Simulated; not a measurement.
Reactions of CH$_{3}$ClF$_{2}$Si, SMILES `FC[SiH](F)Cl`.

Isolated molecules relaxed with PBE0-D4/def2-TZVP; ΔE leaves out vibrations. CCSD(T)/CBS is the MP2 limit (def2-TZVPP, def2-QZVPP) plus CCSD(T) − MP2 in def2-TZVPP, frozen cores. This one scheme is used for every species. Double bonds are as drawn, so ΔE can hold a change between cis and trans. Functionals use def2-TZVPP. For Ge outer-core shells are correlated without core-valence functions, which leaves a few kJ/mol of doubt a bond. Scalar relativity is left out up to krypton. Each species was taken in one conformer, which may not be the lowest.

```
                                                                       reaction  CCSD(T)/CBS(def2) (kJ/mol)
`FC[SiH](F)Cl` + `[NH2][GeH2][Cl]` → `F[SiH](Cl)[NH][GeH2][Cl]` + fluoromethane                         -98
                               `FC[SiH](F)Cl` + `C#CO` → `C#COCF` + `F[SiH2]Cl`                          41
                           `FC[SiH](F)Cl` + H–F → `F[SiH](F)Cl` + fluoromethane                        -167
                                    `FC[SiH](F)Cl` + BH₃ → `BC[SiH](F)Cl` + H–F                        -151
             `FC[SiH](F)Cl` + `F/C=C/[SiH3]` → `F/C=C(\[SiH3])CF` + `F[SiH2]Cl`                           ?
   `FC[SiH](F)Cl` + `C[SiH](S)Cl` → `C[Si@@H](Cl)S[Si@@H](F)Cl` + fluoromethane                         -88
                                  `FC[SiH](F)Cl` + CH₃OH → `OC[SiH](F)CF` + HCl                           ?
                          `FC[SiH](F)Cl` + HCl → `F[SiH](Cl)Cl` + fluoromethane                        -117
```

**Question.** Fill in the missing values. (Estimate.)

**Answer.** The program gave: `FC[SiH](F)Cl` + `F/C=C/[SiH3]` → `F/C=C(\[SiH3])CF` + `F[SiH2]Cl`: +17.1 kJ/mol; `FC[SiH](F)Cl` + CH₃OH → `OC[SiH](F)CF` + HCl: +117.0 kJ/mol.

Largest T1 diagnostic: 0.013, for `C#CO`.

Wall times of runs on species here (2 to 12 atoms): PBE0-D4/def2-TZVPP single point (19 runs), 0.15 to 4.5 s each on 2 to 4 threads, plus one NVIDIA H100 GPU for 2 of the runs; PBE0-D4/def2-TZVP vibrational analysis (15 runs), 1.2 s to 4.3 min each on 2 to 4 threads. They ran on various AMD EPYC, Arm Neoverse and Intel Xeon processors (where recorded). Some hosts and some GPUs were shared, so the times are rough. The program was a development build.
